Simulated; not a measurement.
Species: O. Configuration: 1s1.75 2s2 2p4 3p0.25 (fractional occupations, a model configuration).

All-electron calculation, Dirac Kohn-Sham, PBEsol, spin-unpolarised, spherical densities, finite nucleus; open shells fill j = l - 1/2 first; Fermi nuclear charge, rms radius 2.6991 fm. Program: a radial shooting solver on a logarithmic mesh with Libxc functionals.

Energy parts (eV):
| part | energy |
|---|---|
| total | -1903.551 |
| kinetic | 1899.983 |
| electron-nucleus | -4527.834 |
| Hartree | 928.623 |
| exchange-correlation | -204.323 |

Orbitals (lengths in bohr, moments of r in powers of bohr):
\begin{tabular}{lrrrrr}
orbital & occ. & eigenvalue (eV) & <r^4> & <r^2> & small-component weight \\ \hline
1s1/2 & 1.75 & -531.7528 & 0.007315 & 0.05290 & 7.84e-04 \\
2s1/2 & 2 & -27.5090 & 4.411 & 1.491 & 9.07e-05 \\
2p1/2 & 2 & -12.5731 & 8.528 & 1.816 & 7.57e-05 \\
2p3/2 & 2 & -12.5300 & 8.585 & 1.822 & 7.55e-05 \\
3s1/2 & 0 & -1.1170 & 8257 & 65.70 & 2.86e-06 \\
3p1/2 & 0.25 & -0.5067 & 43520 & 164.4 & 8.51e-07 \\
3p3/2 & 0 & -0.5065 & 43560 & 164.5 & 8.51e-07 \\
\end{tabular}

The highest occupied level is 3p1/2 at -0.507 eV. The configuration is held as typed, so some empty levels lie below it. The density falls to 0.001 e/bohr^3 at r = 3.13 bohr. The electron density at the nucleus is 287.4 e/bohr^3.

The calculation behind this took 0.11 s of wall time on one thread (processor not recorded).
